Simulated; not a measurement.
Reactions of CH$_{6}$BFOSi (`B[SiH2]C(O)F`).

Computed with an electronic-structure code on PBE0-D4/def2-TZVP structures; ΔE is electronic, products minus reactants. CCSD(T)/CBS adds triple-zeta CCSD(T) − MP2 to the extrapolated MP2 energy (def2 sets, frozen cores). This one scheme is used for every species. Functionals use def2-TZVPP. For Ge, Se outer-core shells are correlated without core-valence functions, which leaves a few kJ/mol of doubt a bond. Scalar relativity is left out up to krypton. One conformer a species, not always the lowest. Close contacts that the SMILES don't draw, and that count in the energies: Cl···B 2.13 Å in `BC(C)Cl`; Cl···B 2.25 Å in `B[SiH2][SiH](C)Cl`; Cl···B 2.28 Å in `B[SiH2][SiH2]Cl`.

```tsv
reaction	ωB97X-V (kJ/mol)	CCSD(T)/CBS(def2) (kJ/mol)
`B[SiH2]C(O)F` + H₂ → `B[SiH2]CF` + H₂O	-62	-73
`B[SiH2]C(O)F` → `OB([SiH3])CF`	-214	-220
`B[SiH2]C(O)F` + `CC(C)Cl` → `C[SiH2]C(O)F` + `BC(C)Cl`	-63	-67
`B[SiH2]C(O)F` + `[CH3][AlH][CH3]` → `B[SiH2][CH2][AlH][CH3]` + `OCF`	-33	-39
`B[SiH2]C(O)F` + `F[SiH2][SeH]` → `B[Se][SiH2]F` + `OC(F)[SiH3]`	-99	-107
`B[SiH2]C(O)F` + SiH₄ → `OC(F)[SiH2][SiH3]` + BH₃	-14	-15
`B[SiH2]C(O)F` + `C[SiH2][SiH](C)Cl` → `B[SiH2][SiH](C)Cl` + `C[SiH2]C(O)F`	-3	-5
`B[SiH2]C(O)F` + `O[CH2][GeH3]` → `BO[CH2][GeH3]` + `OC(F)[SiH3]`	-169	-171
`B[SiH2]C(O)F` + `SC[SiH2]S` → `OC(F)[SiH2]S` + `BC[SiH2]S`	-158	-160
`B[SiH2]C(O)F` + `[F][GeH2][SiH2]Cl` → `B[SiH2][SiH2]Cl` + `O[CH](F)[GeH2][F]`	14	12
```

Largest T1 diagnostic: 0.013, for `OB([SiH3])CF`.

Wall-clock times of runs on species here (2 to 15 atoms): PBE0-D4/def2-TZVPP single point (27 runs), 0.05 to 6 s each on 2 to 4 threads, plus one NVIDIA H100 GPU for one of the runs; CCSD(T)/def2-TZVPP single point (27 runs), 0.1 s to 20 min each on 2 to 4 threads, plus one NVIDIA H100 GPU for one of the runs. They ran on various AMD EPYC, Arm Neoverse and Intel Xeon processors (where recorded). Some hosts and some GPUs were shared, and the program was a development build.
